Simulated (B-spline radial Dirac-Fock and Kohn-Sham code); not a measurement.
**Ionisation energies of berkelium ions, computed and tabulated**

Model: Dirac-Fock (average of configuration) total-energy differences with a finite nucleus, the Breit interaction including its frequency dependence, and self-energy and vacuum-polarisation corrections. Program: a radial atomic solver. Each value is the difference of the configuration-average energies of two neighbouring ions in their tabulated ground configurations. No correlation. NIST's values refer to the lowest levels; many for high charge states are themselves semi-empirical or theoretical. Where a p, d or f shell is open in either ion the computed value averages over both j values and all terms, while the table refers to the lowest levels; that difference holds spin-orbit splitting (largest in heavy or highly charged ions), term energies where several electrons share open shells, and correlation, and it can reach 10 % or more.

```
  ion  configuration  computed (eV)      NIST (eV)         kind  NIST − computed (eV)
Bk⁷⁶⁺       [Ar] 3d3         9921.3    10070 ± 110  theoretical               +148.67
Bk⁷⁷⁺       [Ar] 3d2        10117.5    10280 ± 120  theoretical               +162.49
Bk⁷⁸⁺       [Ar] 3d1        10315.3    10480 ± 120  theoretical               +164.71
Bk⁷⁹⁺   [Ne] 3s2 3p6        11470.1    11020 ± 140  theoretical               -450.08
Bk⁸⁰⁺   [Ne] 3s2 3p5        11648.8    11190 ± 150  theoretical               -458.82
Bk⁸¹⁺   [Ne] 3s2 3p4        11828.6    11380 ± 160  theoretical               -448.63
Bk⁸²⁺   [Ne] 3s2 3p3        12009.5    11550 ± 170  theoretical               -459.48
Bk⁸³⁺   [Ne] 3s2 3p2        12191.4    13090 ± 190  theoretical               +898.63
Bk⁸⁴⁺   [Ne] 3s2 3p1        12374.3    13300 ± 200  theoretical               +925.69
Bk⁸⁵⁺       [Ne] 3s2        13715.4    13720 ± 220  theoretical                 +4.63
Bk⁸⁶⁺       [Ne] 3s1        13909.3    13910 ± 240  theoretical                 +0.75
Bk⁸⁷⁺   [He] 2s2 2p6        30078.0    28380 ± 250  theoretical              -1697.99
Bk⁸⁸⁺   [He] 2s2 2p5        30574.6    28800 ± 300  theoretical              -1774.59
Bk⁸⁹⁺   [He] 2s2 2p4        31075.1    29300 ± 300  theoretical              -1775.11
Bk⁹⁰⁺   [He] 2s2 2p3        31579.6    29800 ± 300  theoretical              -1779.58
Bk⁹¹⁺   [He] 2s2 2p2        32088.0    35500 ± 300  theoretical              +3412.00
Bk⁹²⁺   [He] 2s2 2p1        32600.4    36200 ± 400  theoretical              +3599.62
Bk⁹³⁺       [He] 2s2        36953.1    37000 ± 400  theoretical                +46.90
Bk⁹⁴⁺       [He] 2s1        37456.6  37457.6 ± 0.9  theoretical                 +0.99
Bk⁹⁵⁺            1s2       146907.6     146917 ± 5  theoretical                 +9.38
Bk⁹⁶⁺            1s1       149396.7     149398 ± 5  theoretical                 +1.32
```

Problem. Where in this range is the largest relative jump, and why?

Solution. From Bk⁹⁴⁺ (37456.6 eV) to Bk⁹⁵⁺ (146907.6 eV), a factor of 3.92. The configuration goes from [He] 2s1 to 1s2, so the next electron comes out of a deeper subshell.
